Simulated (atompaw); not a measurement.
## What one change does to a pseudopotential (Ac, PAW (atompaw))

actinium, PAW, made with atompaw 4.2.0.5 (PBE, scalar-relativistic). Core [Xe] 4f14 5d10, reference 5f0 6s2 6p6 6d1 7s1.5 7p0 (charge +0.5). Waves: 6s (bound): rc 2.75 bohr; 7s (bound): rc 3.00 bohr; 6p (bound): rc 2.90 bohr; 7p (bound, empty): rc 3.00 bohr; 6d (bound): rc 3.00 bohr; 6d channel at 0.05 Ry: rc 3.00 bohr; 5f (bound, empty): rc 3.00 bohr; 5f channel at 3.6 Ry: rc 3.00 bohr. Local part: bessel scheme, radius 2.90 bohr. Core correction: smooth core density matched at 2.55 bohr. Augmentation charge: sinc compensation charge, radius 2.40 bohr; PAW radius 3.00 bohr; waves and projectors: custom rrkj gramschmidtortho.

Change: augmentation sinc compensation charge, radius 2.40 bohr; PAW radius 3.00 bohr; waves and projectors: custom polynom vanderbiltortho.

Cutoffs: the cutoffs (Ry, on a coarse ladder) from which the occupation-weighted sum of valence levels, in a spherical-Bessel basis at the reference potential, stays within 10 and 1 mRy of its value at 400 Ry; they do not see the model core or the augmentation charge, which bear on the density cutoff.

Task: What does the change do?

Result: The potential gets softer (10 Ry and 18 Ry → 10 Ry and 15 Ry); the range in which the s phases agree widens (upper end 2.2 → 3.8); the range in which the p phases agree widens (upper end 1.0 → at the end of the scan); neither file shows a bound ghost.

```csv
quantity,base,changed
"cutoff, loose",10 Ry,10 Ry
"cutoff, tight",18 Ry,15 Ry
loose cutoff by channel (10 mRy a level),"s 8 Ry, p 8 Ry, d 8 Ry","s 6 Ry, p 8 Ry, d 6 Ry"
bound ghosts,none,none
s: phases at 3.01 bohr within 0.05 rad from the reference energy up to (Ry; the scan ends near 5),2.2,3.8
p: phases at 3.01 bohr within 0.05 rad from the reference energy up to (Ry; the scan ends near 5),1.0,to the end of the scan
d: phases at 3.01 bohr within 0.05 rad from the reference energy up to (Ry; the scan ends near 5),3.0,3.3
f: phases at 3.01 bohr within 0.05 rad from the reference energy up to (Ry; the scan ends near 5),-0.0,0.4
lowest overlap eigenvalue by channel,"s 0.12, p 0.12, d 0.86, f 0.87","s 0.68, p 0.88, d 0.99, f 0.92"
```

 The cutoffs see the waves, projectors and local potential, not the compensation charge or the core.

Two timed runs behind this took 10 s of wall time each, on one thread (processor not recorded).
